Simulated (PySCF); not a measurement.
Compound: C₆H₁₂BP.
Bonds: C1–B2, B2–C3, B2–P4, P4–C5, C5–C6 (double), C6–C7, C7–C8, P4–C8. Hydrogens: H9, H10, H11 on C1; H12, H13, H14 on C3; H15 on C5; H16 on C6; H17, H18 on C7; H19, H20 on C8.

All values: B3LYP/def2-SVPD (PySCF, non-relativistic), on one gas-phase PBE0-D3(BJ)/def2-SVP geometry that isn't relaxed in the solvent. The solvent is an IEF-PCM continuum (Bondi radii, 1.10 Å for H, scaled by 1.2), and excitations are vertical TDDFT with non-equilibrium linear response and a frozen core. Specific hydrogen bonds and non-electrostatic terms are outside this model.

Gas-phase singlets (H = HOMO, L = LUMO):

```tsv
state	E (eV)	λ (nm)	f	leading configuration
S1	4.046	306	0.053	H→L 97%
S2	4.888	254	0.094	H→L+1 95%
S3	5.165	240	0.004	H→L+2 98%
S4	5.474	226	0.010	H→L+3 96%
S5	5.845	212	0.111	H-1→L 91%
```

Q: How does the list change in dichloromethane (ε = 8.93)?

A: 
| state | E (eV) | λ (nm) | f | leading configuration | change by rank (eV) |
| --- | --- | --- | --- | --- | --- |
| S1 | 4.042 | 307 | 0.066 | H→L 97% | -0.004 |
| S2 | 4.927 | 252 | 0.141 | H→L+1 96% | +0.039 |
| S3 | 5.314 | 233 | 0.006 | H→L+2 98% | +0.149 |
| S4 | 5.499 | 225 | 0.015 | H→L+3 96% | +0.025 |
| S5 | 5.823 | 213 | 0.154 | H-1→L 92% | -0.022 |

Q: How do the frontier levels move from gas to dichloromethane?

A: 
```tsv
orbital	gas (eV)	solvent (eV)	change (eV)
LUMO+2	0.20	0.34	+0.14
LUMO+1	-0.18	-0.12	+0.06
LUMO	-0.96	-0.90	+0.06
HOMO	-5.75	-5.76	-0.01
HOMO-1	-7.62	-7.58	+0.04
HOMO-2	-8.36	-8.29	+0.07
HOMO-3	-8.54	-8.44	+0.10
```

The HOMO–LUMO gap goes from 4.79 to 4.86 eV.

Of two timed runs behind this (TDDFT B3LYP/def2-SVPD; inputs of 20 atoms), the shorter needed 61 s of wall time and the longer 2.4 min, on one thread of Arm Neoverse V2. The hosts were shared with other jobs, which can slow a run.
